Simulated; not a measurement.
Reaction (redistribution): `[F][In]([Br])[Br]` + `N[SiH2]CF` → `[NH2][In]([F])[Br]` + `FC[SiH2]Br`

Isolated molecules relaxed with PBE0-D4/def2-TZVP; ΔE leaves out vibrations. CCSD(T)/CBS adds triple-zeta CCSD(T) − MP2 to the extrapolated MP2 energy (def2 sets, frozen cores). DFT in def2-TZVPP. B3LYP here is the variant with VWN-RPA as its local correlation; programs differ in this. def2 core potentials past Kr. For Br, In outer-core shells are correlated without core-valence functions, which leaves a few kJ/mol of doubt a bond. Scalar relativity is left out up to krypton. One conformer a species, not always the lowest.

`[F][In]([Br])[Br]`:

Cartesian coordinates in Å:
```
F 0.136 1.775 0.911
In 0.005 0.062 0.032
Br -1.105 -1.721 1.246
Br 0.964 -0.116 -2.189
```

`N[SiH2]CF`:

Cartesian coordinates in Å:
```
N -1.024 -0.356 -1.199
Si -0.471 -0.360 0.426
C 1.247 0.427 0.445
F 1.160 1.727 -0.063
H -1.811 -0.925 -1.465
H -1.024 0.514 -1.707
H -1.315 0.391 1.403
H -0.377 -1.772 0.886
H 1.664 0.485 1.456
H 1.950 -0.131 -0.183
```

`[NH2][In]([F])[Br]`:

```xyz
6

N     1.014    0.041    0.739
In   -0.509   -0.072   -0.552
F    -1.047   -1.850   -1.121
Br   -1.629    1.760   -1.703
H     1.116   -0.764    1.343
H     1.055    0.885    1.294
```

`FC[SiH2]Br`:

Cartesian coordinates in Å:
```
F -1.638 0.929 0.691
C -0.330 0.477 0.819
Si 0.180 -0.400 -0.775
Br 2.274 -1.085 -0.480
H -0.275 -0.200 1.677
H 0.319 1.335 1.021
H 0.144 0.528 -1.927
H -0.673 -1.583 -1.026
```

```
             level  ΔE (kJ/mol)  difference from CCSD(T)/CBS
       LDA (SPW92)         61.7                         -1.4
            PBE-D4         60.7                         -2.4
         revPBE-D4         61.4                         -1.7
           BLYP-D4         65.8                          2.7
         r2SCAN-D4         67.5                          4.4
            B97M-V         73.1                         10.0
           PBE0-D4         67.0                          3.9
          B3LYP-D4         70.7                          7.6
        r2SCANh-D4         69.2                          6.1
        r2SCAN0-D4         71.6                          8.5
          BHLYP-D4         78.3                         15.2
      CAM-B3LYP-D4         71.6                          8.5
           ωB97X-V         67.3                          4.2
           ωB97M-V         68.2                          5.1
            B2PLYP         67.8                          4.7
          PBE-QIDH         67.6                          4.5
               PBE         60.5                         -2.6
            revPBE         59.6                         -3.5
            r2SCAN         67.5                          4.4
              PBE0         66.8                          3.7
             B3LYP         70.5                          7.4
           r2SCAN0         71.6                          8.5
             BHLYP         78.0                         14.9
         CAM-B3LYP         71.5                          8.4
           LC-ωPBE         65.8                          2.7
RPA@PBE/def2-TZVPP         60.9                         -2.2
       HF/def2-SVP         90.4                         27.3
      MP2/def2-SVP         71.4                          8.3
     CCSD/def2-SVP         74.8                         11.7
     HF/def2-TZVPP         87.3                         24.2
    MP2/def2-TZVPP         61.4                         -1.7
SCS-MP2/def2-TZVPP         63.8                          0.7
   CCSD/def2-TZVPP         67.2                          4.1
CCSD(T)/def2-TZVPP         64.1                          1.0
     HF/def2-QZVPP         88.0                         24.9
    MP2/def2-QZVPP         61.1                         -2.0
SCS-MP2/def2-QZVPP         63.5                          0.4
      HF/CBS(def2)         88.1                         25.0
     MP2/CBS(def2)         60.4                         -2.7
    CCSD/CBS(def2)         66.2                          3.1
       CCSD(T)/CBS         63.1                            0
```

Largest T1 diagnostic among the species: 0.013.

At CCSD(T), def2-SVP lies +9.4 kJ/mol from the extrapolated value and def2-TZVPP +1.0 kJ/mol. In def2-TZVPP, CCSD(T) changes the Hartree–Fock value by −23.2 kJ/mol (the triples alone add −3.1 kJ/mol) and MP2 changes it by −25.9 kJ/mol.

CCSD(T)/CBS has its own doubt, a few kJ/mol and more with outer-core shells, so smaller differences from it don't rank the levels.

Wall-clock times of runs on species here (4 to 10 atoms): revPBE-D4/def2-TZVPP single point (4 runs), 1.4 to 2.1 s each; PBE0-D4/def2-TZVPP single point (4 runs), 2.3 to 2.9 s each; CCSD(T)/def2-SVP single point (4 runs), 3.6 to 6 s each; r2SCANh-D4/def2-TZVPP single point (4 runs), 3.9 to 5.5 s each; wB97M-V/def2-TZVPP single point (4 runs), 9 to 12 s each; CCSD(T)/def2-TZVPP single point (4 runs), 34 s to 1.8 min each. They ran on 2 to 4 threads of Arm Neoverse V1 or Arm Neoverse V2. The hosts were shared with other jobs. The program was a development build.
